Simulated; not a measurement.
A CCSD(T) single point on C2H7ClO2Si (`CO[Si](C)(O)Cl`).

```yaml
crystal:
  periodic: [false, false, false]
  atoms:
    - {symbol: C, position_ang: [-0.250499, 1.389215, 1.669841]}
    - {symbol: O, position_ang: [-0.662299, 0.685266, 0.517685]}
    - {symbol: Si, position_ang: [0.222172, -0.426080, -0.265531]}
    - {symbol: C, position_ang: [-0.750067, -0.991142, -1.719775]}
    - {symbol: O, position_ang: [1.677742, 0.195771, -0.680803]}
    - {symbol: Cl, position_ang: [0.612116, -2.016505, 1.006051]}
    - {symbol: H, position_ang: [-0.136395, 0.711911, 2.521906]}
    - {symbol: H, position_ang: [-1.018321, 2.126369, 1.907347]}
    - {symbol: H, position_ang: [0.697252, 1.908276, 1.498316]}
    - {symbol: H, position_ang: [-0.902380, -0.157289, -2.409136]}
    - {symbol: H, position_ang: [-1.726336, -1.366097, -1.408014]}
    - {symbol: H, position_ang: [-0.222765, -1.786545, -2.249418]}
    - {symbol: H, position_ang: [2.459779, -0.273160, -0.388459]}
basis:
  gaussian: {orbitals: def2-TZVPP}
correlation: {method: ccsd_t}
```

```sh
$ dft run in.yaml --threads 2 --pin off --events-out ev --progress --plain --max-ram 22528MiB --backend cuda --devices 0, --max-vram 18GiB
```

Log, shortened:

```
Functional definition: HF
1809 factors; integrals over basis functions are off by at most 1.0e-3 eV
mean field evaluation 1: about -26614.9352 eV, gradient 4.9e1 eV
mean field evaluation 2: about -26615.2722 eV, gradient 5.0e1 eV
mean field evaluation 4: about -26620.0186 eV, gradient 4.5e0 eV
mean field evaluation 8: about -26620.0927 eV, gradient 2.5e-1 eV
mean field -26620.09300414 eV, -978.2703741551 hartree, gradient 2.4e-6 eV, S^2 0.000000; 0 other end points of the search recorded, 0 dependent functions left out
14 core orbitals not correlated: weight in the atoms' cores, before any rotation towards them, 1.000 or more for the frozen orbitals, at most 0.000 for the correlated occupied ones
reference -26620.09300414 eV, -978.2703741551 hartree; 19, 19 occupied and 273, 273 virtual orbitals, 1809 factors
second order -30.82063702 eV of doubles, -0.00000000 eV of singles
cycle   1  -31.36979761 eV  change   -5.5e-1 eV  update   1.1e-1
cycle   2  -32.03298537 eV  change   -6.6e-1 eV  update   3.0e-2
cycle   3  -32.17581831 eV  change   -1.4e-1 eV  update   1.5e-2
cycle   4  -32.16333438 eV  change    1.2e-2 eV  update   3.0e-3
cycle   5  -32.16260193 eV  change    7.3e-4 eV  update   1.3e-3
cycle   6  -32.16318278 eV  change   -5.8e-4 eV  update   3.7e-4
cycle   7  -32.16296338 eV  change    2.2e-4 eV  update   1.5e-4
cycle   8  -32.16292776 eV  change    3.6e-5 eV  update   3.9e-5
perturbative correction -1.22296127 eV, -0.0449429977 hartree
Total energy: -26653.47889317 eV, -979.4972829472 hartree
```

Hardware: 2 threads of an AMD EPYC 7R13 on a shared host and a share of an NVIDIA H100 80 GB. Wall time 7.5 s, peak host memory 0.82 GiB.

The correlation energy is -33.386 eV, 3.7 % of it from (T); the T1 diagnostic reads 0.0105.
